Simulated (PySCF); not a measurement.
## Dipole moment and polarisability of benzofuran

Compound: benzofuran, C₈H₆O.
Geometry (PBE0-D3(BJ)/def2-SVP, Å), atoms numbered from 1 in this order:
```xyz
15
C8H6O angstrom
C     -2.0438   -0.6856    0.0044
C     -2.0531    0.7196   -0.0542
C     -0.8697    1.4512   -0.0637
C      0.3110    0.7199   -0.0123
O      1.5670    1.2256   -0.0115
C      2.4139    0.1671    0.0474
C      1.7543   -1.0190    0.0856
C      0.3534   -0.6855    0.0471
C     -0.8532   -1.4001    0.0555
H     -2.9945   -1.2234    0.0098
H     -3.0084    1.2478   -0.0929
H     -0.8582    2.5412   -0.1088
H      3.4727    0.4152    0.0555
H      2.2046   -2.0075    0.1346
H     -0.8564   -2.4913    0.1007
```

Level: CAM-B3LYP/def2-SVPD (PySCF), static field, nuclei fixed, core orbitals frozen in the response. The polarisability tensor in these axes (au):

```
x   126.66  -0.20   1.31
y    -0.20  97.18  -1.84
z     1.31  -1.84  53.17
```

**Question.** Diagonalise the tensor; give its mean and Δα, where Δα² is half the sum of the squared differences of the eigenvalues.

**Answer.** Principal values 53.07, 97.25 and 126.68 au; mean 92.34 au = 13.68 Å³ = 15.22 × 10⁻⁴⁰ C²·m²/J; Δα = 64.18 au (70 % of the mean).

**Question.** What is the dipole moment, and where does it point?

**Answer.** (0.27, -0.69, 0.03) D, 0.74 D in size, pointing from the negative to the positive side. Measured along this direction, the outermost atoms are H12 at the negative end and H14 at the positive end.

**Question.** Find the Langevin capture rate constant for H3+ (3.023 u) meeting this molecule (118.042 u), k = 2.342 × 10⁻⁹ cm³/s × √(α in Å³ / reduced mass in u).

**Answer.** The reduced mass is 2.95 u, so k = 5.05 × 10⁻⁹ cm³/s. The formula leaves out the permanent dipole, which adds to the capture rate.

**Question.** Give the eigenvalues of the traceless quadrupole moment Θ = ½Σq(3rr − r²1), origin at the centre of nuclear charge.

**Answer.** -9.57, 0.99, 8.58 D·Å. The values depend on the origin, since the dipole doesn't vanish. The electronic extent ⟨r²⟩ about the same centre is 984 bohr², a root-mean-square distance of 2.11 Å for the 62 electrons.

**Question.** Rayleigh depolarisation ratio (linearly polarised light, static tensor)?

**Answer.** ρ = 3Δα²/(45ᾱ² + 4Δα²) = 12355.6/(383664 + 16474.2) = 0.0309.

Isolated species at its PBE0-D3(BJ)/def2-SVP geometry, gas phase.

The TDDFT CAM-B3LYP/def2-SVPD run behind this (15 atoms in its input) took 3.3 min on one thread (processor not recorded).
